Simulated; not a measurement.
C2H4CuNO⁺, that is Cu(CNMe)(OH) with one electron fewer. Charge 1, multiplicity 2. Geometry PBE0-D4/def2-SVP, that of the neutral singlet; atoms count from 1.

Cartesian coordinates in Å:
```
Cu 0.3475 -1.4893 1.5310
C -0.0046 -0.2166 0.3013
N -0.2202 0.6015 -0.5043
C -0.4825 1.5863 -1.4709
H -1.2625 2.2712 -1.1073
H -0.8272 1.1171 -2.4041
H 0.4303 2.1639 -1.6783
O 0.6480 -2.7200 2.7768
H 1.3712 -3.3141 2.5558
```

Problem. Estimate the Mulliken populations from the PBE0/def2-TZVP orbitals of the program.

Solution. 
```tsv
atom	charge (e)	spin (α − β)	d electrons
Cu1	0.53	0.28	9.56
C2	-0.17	-0.03	–
N3	0.16	0.03	–
C4	-0.27	0.00	–
H5	0.21	0.00	–
H6	0.21	0.00	–
H7	0.21	0.00	–
O8	-0.25	0.74	–
H9	0.39	-0.02	–
```
Mulliken values and Mayer orders depend strongly on the basis.

Problem. Where does the spin sit?

Solution. Summed by element: Cu 0.28, C -0.03, N 0.03, H -0.01, O 0.74, of 1 unpaired in all. Largest on single atoms: O8 0.74, Cu1 0.28, C2 -0.03.

Problem. And the Mayer bond orders between bonded heavy atoms (over 0.3)?

Solution. Cu1–C2 0.72 (1.80 Å); Cu1–O8 1.09 (1.78 Å); C2–N3 2.45 (1.17 Å); N3–C4 0.91 (1.40 Å).
